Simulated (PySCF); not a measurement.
Orbital gap (eV) of eight compounds of closed-shell metals: PBE beside B3LYP, computed with PySCF for isolated molecules in the bases named; differences from unrounded values. The eight are the first of their class met in an unordered collection, after screening for sound electronic states; none was chosen by its value. Each molecule has one DFT geometry for both levels.

```csv
molecule,basis,B3LYP,PBE,difference
"GaClBr₂, SMILES [Cl][Ga]([Br])[Br]",def2-TZVP,6.07,4.46,-1.60
"Al(Me)(SH)2 (CH₅AlS₂), SMILES [CH3][Al]([SH])[SH]",def2-TZVP,6.50,4.98,-1.52
"Cl2GaHS, SMILES [SH][Ga]([Cl])[Cl]",def2-TZVP,6.00,4.41,-1.59
"Ga(H)2(Me)(PH3) (CH₈GaP), SMILES P.[CH3][GaH2] (of its parts, which are bonded in the computed structure), neutral, multiplicity 1",def2-TZVP,6.84,5.20,-1.64
"Ga(H)(Me)2 (C2H7Ga), SMILES [CH3][GaH][CH3]",def2-TZVPD,6.21,4.71,-1.50
"Al(H)2(F)(HNMe2) (C2H9AlFN), SMILES CNC.[F][AlH2] (of its parts, which are bonded in the computed structure), neutral, multiplicity 1",def2-TZVP,7.29,5.63,-1.66
"Ga(Cl)(OH)2(SH2) (ClGaH₄O₂S), SMILES S.[OH][Ga]([OH])[Cl] (of its parts, which are bonded in the computed structure), neutral, multiplicity 1",def2-TZVP,7.38,5.39,-1.99
"CH₆AlFGe, SMILES [F][Al]([GeH3])[CH3]",def2-TZVP,5.83,4.36,-1.46
```

PBE lies below B3LYP in 8 and above it in 0 of the eight; the mean signed difference is -1.62 and the largest -1.99 eV.
